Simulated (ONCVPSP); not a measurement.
# revPBE ONCV dataset for Pa (Z = 91), scalar-relativistic all-electron reference.

- Element: Pa
- Generator: ONCVPSP 4.0.1
- Type: optimised norm-conserving Vanderbilt (ONCV)
- Functional: revPBE
- Relativity: scalar-relativistic
- Frozen core: [Xe] 4f14 5d10
- Valence charge: 13
- Reference configuration: 5f2 6s2 6p6 (charge +3)
- Partial waves: 6s: rc 2.35 bohr, ncon 3, nbas 7, qcut 5.1 1/bohr, 1 projector; 6p: rc 2.40 bohr, ncon 3, nbas 7, qcut 6.5 1/bohr, 2 projectors, debl 2.8 Ha; d scattering state at 0.07 Ha: rc 2.30 bohr, ncon 4, nbas 7, qcut 4.9 1/bohr, 2 projectors, debl 2.3 Ha; 5f: rc 1.40 bohr, ncon 4, nbas 8, qcut 7.9 1/bohr, 1 projector
- Local potential: polynomial inside 0.90 bohr (lpopt 5, dvloc0 3 Ha)
- Core correction: Teter function, fcfact 1.75, rcfact 1.2

In the d channel the program set the typed energies aside and used 0.050, 2.350 Ha.

Calculated quality:

- Cutoffs needed: 119 Ha and 141 Ha (the cutoffs (Ha) at which the residual kinetic energy of the hardest occupied pseudo-wave falls to 1 and 0.1 mHa per electron)
- Ghost test: ghosts flagged at negative energy: s at -485.7 eV, p at -230.3 eV, s at -35.0 eV, d at -14.3 eV (the flag in d may be a real empty level of the ion); no localised positive-energy state flagged; a true bound ghost makes a file unfit for plane-wave use
- Configuration tests: 2 of 4 tests not solved or not reliable
- rms error of d²Exc/dni dnj: 10.12 mHa without and 6.30 mHa with the model core

Generation and tests took about 5.8 s on one core of a shared server CPU.
